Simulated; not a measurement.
C$_{2}$H$_{8}$OSi, SMILES `CCO[SiH3]`. Charge 0, multiplicity 1.

```xyz
12

C     0.241    1.876    0.358
C    -0.218    0.595   -0.290
O     0.313   -0.507    0.423
Si    0.013   -2.062   -0.013
H     1.331    1.939    0.352
H    -0.160    2.739   -0.179
H    -0.100    1.924    1.394
H     0.116    0.557   -1.336
H    -1.315    0.542   -0.295
H     0.500   -2.331   -1.395
H    -1.449   -2.352    0.022
H     0.729   -2.920    0.959
```

(1) List the harmonic frequencies (cm⁻¹, unscaled) at PBE0-D4/def2-TZVP. (Best estimate.)

(2) Is this a minimum?

(3) Give the ideal-gas thermochemistry at 298.15 K and 1 bar (rigid rotor, harmonic oscillator; point group Cs, symmetry number 1).

(4) And at 400, 500, 600, 800 and 1000 K?

Results:

(1) The program gave: 44, 125, 168, 261, 376, 712, 714, 790, 814, 940, 952, 974, 986, 1125, 1157, 1178, 1314, 1392, 1423, 1474, 1490, 1514, 2199, 2204, 2256, 3000, 3033, 3056, 3135, 3140.

(2) Yes, all 30 modes are real.

(3) Zero-point energy 250.9 kJ/mol; H(298) − E = 270.3 kJ/mol; entropy 330.5 J/(mol·K), of which translation 162.9, rotation 105.0, vibration 62.6; G(298) − E = 171.7 kJ/mol. Modes under 100 cm⁻¹ are hindered rotations or soft bends, so the harmonic entropy is rough.

(4) 
```tsv
T (K)	H − E (kJ/mol)	S (J/mol/K)	G − E (kJ/mol)
400	281.2	362.0	136.4
500	294.3	391.1	98.8
600	309.4	418.6	58.3
800	344.4	468.8	-30.6
1000	384.4	513.2	-128.9
```

Wall-clock times of runs on this molecule (12 atoms): PBE0-D4/def2-TZVP relaxation, 17 s; PBE0-D4/def2-TZVP vibrational analysis, 2 min. They ran on 4 threads of Arm Neoverse V1. The hosts were shared with other jobs. The program was a development build.
